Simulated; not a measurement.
Problem. Name a neutral molecule of C, Ge, O and H with HOMO energy (PBE/def2-TZVPP) between -5.60 and -5.30 eV and size of the dipole moment (B3LYP/def2-TZVPP) between 1.15 and 1.45 D (PBE0-D4/def2-TZVP geometry).

Solution. `CC(C)(C)[O][Ge][O]C(C)(C)C` (-5.48 eV, 1.39 D). Other molecules can fit too; these were computed, each in one conformer that needn't be the lowest.

B3LYP here is the variant with VWN-RPA as its local correlation; programs differ in this.

Wall-clock time of a run on this molecule: PBE0-D4/def2-TZVP relaxation, 22 s. It ran on one NVIDIA H100 GPU, with 11 threads of AMD EPYC 7R13. Shared host; development build.
